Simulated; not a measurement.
Values are calculated unless marked as measured or tabulated.
All-electron atom: the polonium ion Po2+ in [Xe] 4f14 5d10 6s1 6p2 7s1 (not the ground configuration). Level of theory: scalar-relativistic Kohn-Sham, PBE, spin-unpolarised, spherical densities, point nucleus (a radial shooting solver on a logarithmic mesh with Libxc functionals).

Unscreened Slater integrals over Kohn-Sham orbitals (hartree). Empty in this configuration: 6d.

integral,value
"F0(7s,7s)",0.20777
"F0(7s,6p)",0.24780
"G1(7s,6p)",0.031262
"F0(7s,6s)",0.25610
"G0(7s,6s)",0.014180
"F0(7s,5d)",0.26986
"G2(7s,5d)",0.014078
"F0(7s,6d)",0.22281
"G2(7s,6d)",0.092621
"F0(6p,6p)",0.37680
"F2(6p,6p)",0.20642
"F0(6p,6s)",0.41265
"G1(6p,6s)",0.25778
"F0(6p,5d)",0.45995
"F2(6p,5d)",0.15196
"G1(6p,5d)",0.055126
"G3(6p,5d)",0.048808
"F0(6p,6d)",0.28733
"F2(6p,6d)",0.13240
"G1(6p,6d)",0.13430
"G3(6p,6d)",0.085100
"F0(6s,6s)",0.46689
"F0(6s,5d)",0.54925
"G2(6s,5d)",0.11119
"F0(6s,6d)",0.29902
"G2(6s,6d)",0.059645
"F0(5d,5d)",0.77707
"F2(5d,5d)",0.40964
"F4(5d,5d)",0.27540
"F0(5d,6d)",0.31517
"F2(5d,6d)",0.064493
"F4(5d,6d)",0.027007
"G0(5d,6d)",0.013112
"G2(5d,6d)",0.016750
"G4(5d,6d)",0.013931
"F0(6d,6d)",0.24677
"F2(6d,6d)",0.13381
"F4(6d,6d)",0.090059

Derived for the open shells (J is the average intra-shell exchange parameter used in DFT+U). 6p: J = F2/5 = 0.04128 hartree.

The calculation behind this needed 0.26 s (wall time) on one thread of Arm Neoverse N1. The host was shared with other jobs.
